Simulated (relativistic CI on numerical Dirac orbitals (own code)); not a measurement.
## What each ingredient does to the levels of Th XII

Base calculation: Dirac-Coulomb-Breit CI, separate exchange-only KLI orbitals for each configuration, model QED (radiative potential, 1s self-energy scaled to tabulated hydrogen-like ionisation energies), unscaled Slater integrals.

Configurations in the expansion (outside the closed core [Xe] 4f14): 5d10.6s, 5d10.6p, 5d10.6d, 5d10.5f, 5d9.6s2, 5d9.6s.5f, 5d10.6f, 5d10.6g, 5d10.7s, 5d9.6s.6p, 5d10.7p, 5d9.6s.5g. Double excitations out of closed p, d and f shells are left out; levels of such configurations are missing from the list, as are those of other unlisted configurations, and high levels can miss mixing partners.

Variants: (1) QED terms removed; (2) one mean potential for all configurations. Shifts of the energy above 5d10.6s 2S_1/2, in cm⁻¹, for the lowest level and the first level of each name with at least 55 % of one term (blank where a level changes its place among those of its configuration and J or its character, or is not in the variant):

| Level | Base | Δ(1) | Δ(2) |
| --- | --- | --- | --- |
| 5d10.6s 2S_1/2 | 0 | 0 | 0 |
| 5d10.6p 2P°_1/2 | 158540 | +1137 | +27 |
| 5d10.6p 2P°_3/2 | 254033 | +1097 | -5 |
| 5d10.5f 2F°_5/2 | 294768 | +1394 | +910 |
| 5d10.5f 2F°_7/2 | 300610 | +1364 | +840 |
| 5d9.6s2 2D_5/2 | 479387 | -1418 | +825 |
| 5d10.6d 2D_3/2 | 493245 | +1277 | +245 |
| 5d10.6d 2D_5/2 | 509796 | +1212 | +289 |
| 5d9.6s2 2D_3/2 | 537526 | -1578 | +1186 |
| 5d10.7s 2S_1/2 | 625354 | +739 | +665 |
| 5d9.6s.6p 4F°_3/2 | 669835 | -443 | +2009 |
| 5d9.6s.6p 4D°_1/2 | 690105 | -390 | +1927 |
| 5d10.7p 2P°_1/2 | 696344 | +1136 | +768 |
| 5d9.6s.6p 4F°_9/2 | 707850 | -353 | +2324 |
| 5d9.6s.6p 4D°_7/2 | 720848 | -354 | +2236 |
| 5d9.6s.6p 2P°_1/2 | 721445 | -312 | +1785 |
| 5d9.6s.5f 4P°_1/2 | 726033 | -95 | +579 |
| 5d9.6s.5f 4P°_3/2 | 732555 | -41 | +54 |
| 5d10.7p 2P°_3/2 | 736114 | +1056 | +784 |
| 5d9.6s.5f 4P°_5/2 | 744048 | -75 | -58 |
| 5d9.6s.5f 2P°_1/2 | 746706 | -42 | -60 |
| 5d9.6s.5f 4H°_13/2 | 748074 | -76 | -83 |

At this charge transitions that keep the count of f electrons are usually good to a few per cent. Levels and lines within the n = 5 or 6 shells can be off by up to 10 % or somewhat more, and those that change n by about 2 %, since core polarisation is missing. Levels that differ in their count of f electrons can be misplaced by several ten thousand cm⁻¹, since the correlation energy of f electrons is missing or only estimated; rates across such gaps can be off by orders of magnitude.

Ionisation energy from one configuration of each of the two ions, the ground ones as tabulated or assumed: base 181.528 eV; QED terms removed 181.686 eV. The NIST ASD value (theoretical) is 181 ± 2.5 eV.

LS names give the leading component of a level, which can be under half, so a name can repeat, a term be missing and a line seem to break the LS rules.

Time and hardware: 3 timed runs behind this took 0.41 to 1.2 s of wall time each, on one thread of Arm Neoverse V1. The hosts were shared with other jobs, which can slow a run.
